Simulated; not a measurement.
`C[CH2][GeH2][Cl]` → `[CH2][GeH2][Cl]`• + `[CH3]`• at 298.15 K and 1 bar (homolysis of the C–C bond).

Calculated with an electronic-structure code (gas phase, PBE0-D4/def2-TZVP geometries, no zero-point term in ΔE). CBS: MP2 limit from def2 TZ/QZ plus the TZ coupled-cluster correction, frozen cores. This one scheme is used for every species. No spin–orbit coupling; open shells (•) take unrestricted orbitals. For Ge outer-core shells are correlated without core-valence functions, which leaves a few kJ/mol of doubt a bond. Scalar relativity is left out up to krypton. One conformer a species, not always the lowest.

| species | CCSD(T)/CBS energy (Eh) | H − E (kJ/mol) | S (J/(mol·K)) |
| --- | --- | --- | --- |
| `C[CH2][GeH2][Cl]` | -2616.25437 | 236.8 | 344.1 |
| `[CH2][GeH2][Cl]`• | -2576.31906 | 122.0 | 322.9 |
| `[CH3]`• | -39.78218 | 88.7 | 194.6 |

H − E and S are ideal-gas, rigid-rotor, harmonic terms from PBE0-D4/def2-TZVP, for one conformer and one mirror image of each species, with the whole ground term of open shells counted as degenerate. 1 Eh = 2625.50 kJ/mol, R = 8.31446 J/(mol·K).

Q: By hand: ΔE, ΔH, ΔS and ΔG.

A: ΔE = (-2576.31906) + (-39.78218) − (-2616.25437) = 0.15313 Eh = 402.0 kJ/mol. Δ(H − E) = 122.0 + 88.7 − 236.8 = -26.1, so ΔH = 375.9 kJ/mol. ΔS = 322.9 + 194.6 − 344.1 = 173.4 J/(mol·K). ΔG = 375.9 − 298.15 × (173.4)/1000 = 324.2 kJ/mol.

Q: By hand: the equilibrium constant, and the temperature at which ΔG would vanish if ΔH and ΔS stayed fixed.

A: log₁₀ K = −ΔG/(RT ln 10) = -56.8. ΔG = 0 at ΔH/ΔS = 2168 K.

The number of gas molecules changes by +1, which sets the sign of ΔS. A doubt of 5 kJ/mol in ΔE shifts log₁₀ K by 0.9 here. Other conformers and mirror images would add mixing entropy, several J/(mol·K) or more a flexible species. These are equilibria of isolated gas molecules and say nothing of rates. Largest T1 diagnostic: 0.011 (customary marks: 0.02 for closed shells, 0.045 for open ones).

Wall-clock times of runs on species here (4 to 11 atoms): PBE0-D4/def2-TZVP relaxation (3 runs), 1.4 to 18 s each; PBE0-D4/def2-TZVP vibrational analysis (3 runs), 3.1 s to 2.3 min each. They ran on 2 to 4 threads of AMD EPYC 7B13 (where recorded). Some hosts were shared, so the times are rough. The program was a development build.
